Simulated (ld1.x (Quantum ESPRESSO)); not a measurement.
## Building the ultrasoft potential for Fe (revPBE, fully relativistic).

Input for ld1.x (Quantum ESPRESSO) 7.5:

```
&input
   title='Fe', zed=26., rel=2, dft='REVPBE', iswitch=3,
   config='[Ar] 3d6 4s0 4p0 4f-2', rel_dist='average',
   nld=7, rlderiv=2.40, eminld=-8.0, emaxld=5.0, deld=0.04
 /
 &inputp
   pseudotype=3, tm=.true., lloc=-1, rcloc=1.85,
   nlcc=.false.,
   which_augfun='PSQ', rmatch_augfun=0.85,
   file_pseudopw='Fe.UPF', file_wfcaegen='ae.wfc', file_wfcncgen='nc.wfc', file_beta='beta', file_chi='chi', file_wfcusgen='us.wfc'
 /
7
4S  1  0   0.00   0.00  1.60  2.20  0.0
4S  1  0   0.00  -1.05  1.60  2.20  0.0
3P  2  1   6.00   0.00  1.15  1.40  0.0
4P  3  1   0.00   0.00  1.15  1.40  0.0
3D  3  2   6.00   0.00  1.30  1.65  0.0
3D  3  2   0.00   3.40  1.30  1.65  0.0
4F  4  3  -2.00   0.20  1.60  1.85  0.0
 &test
   configts(1)='3p6 3d6 4s0 4p0'
 /
```

Command:

```bash
ld1.x < Fe.in > Fe.out
```

The program printed (shortened: banner, matrices, multipoles, cross overlaps and the repeated all-electron block are left out):

```
[... start of the log left out ...]

     Wfc 4S LC norm =  0.99995392 SC norm =  0.00004259 missing  0.00000349

     Wfc 3P LC norm =  0.99969285 SC norm =  0.00030714 missing  0.00000001

     Wfc 3P LC norm =  0.99969810 SC norm =  0.00030187 missing  0.00000003

     Wfc 4P LC norm =  0.99996688 SC norm =  0.00003271 missing  0.00000041

     Wfc 4P LC norm =  0.99996724 SC norm =  0.00002656 missing  0.00000620

     Wfc 3D LC norm =  0.99980442 SC norm =  0.00019554 missing  0.00000004

     Wfc 3D LC norm =  0.99980578 SC norm =  0.00019334 missing  0.00000088
      Wfc-us  4S rcutus= 2.208  Estimated cut-off energy=     9.15 Ry
      Wfc-us  4S rcutus= 2.208  Estimated cut-off energy=     9.80 Ry
      Wfc-us  3P rcutus= 1.408  Estimated cut-off energy=    42.56 Ry
      Wfc-us  3P rcutus= 1.408  Estimated cut-off energy=    42.48 Ry
      Wfc-us  4P rcutus= 1.408  Estimated cut-off energy=    80.11 Ry
      Wfc-us  4P rcutus= 1.408  Estimated cut-off energy=    79.80 Ry
      Wfc-us  3D rcutus= 1.635  Estimated cut-off energy=    43.72 Ry
      Wfc-us  3D rcutus= 1.635  Estimated cut-off energy=    43.71 Ry
      Wfc-us  3D rcutus= 1.635  Estimated cut-off energy=    40.13 Ry
      Wfc-us  3D rcutus= 1.635  Estimated cut-off energy=    40.09 Ry
      Wfc-us  4F rcutus= 1.853  Estimated cut-off energy=    41.42 Ry
      Wfc-us  4F rcutus= 1.853  Estimated cut-off energy=    41.42 Ry

     Q pseudized with Bessel functions
     Expected ecutrho=     707.0688 due to l1=  3   l2=  3

 %%%%%%%%%%%%%%%%%%%%%%%%%%%%%%%%%%%%%%%%%%%%%%%%%%%%%%%%%%%%%%%%%%%%%%%%%%%%%%
     Error in routine chargeps (1):
     negative rho
 %%%%%%%%%%%%%%%%%%%%%%%%%%%%%%%%%%%%%%%%%%%%%%%%%%%%%%%%%%%%%%%%%%%%%%%%%%%%%%

     stopping ...
```

The run stopped because the spherical valence density built from the smooth waves and the augmentation charge turned negative at some radius.

The run took about 0.21 s on one core of a shared server CPU.
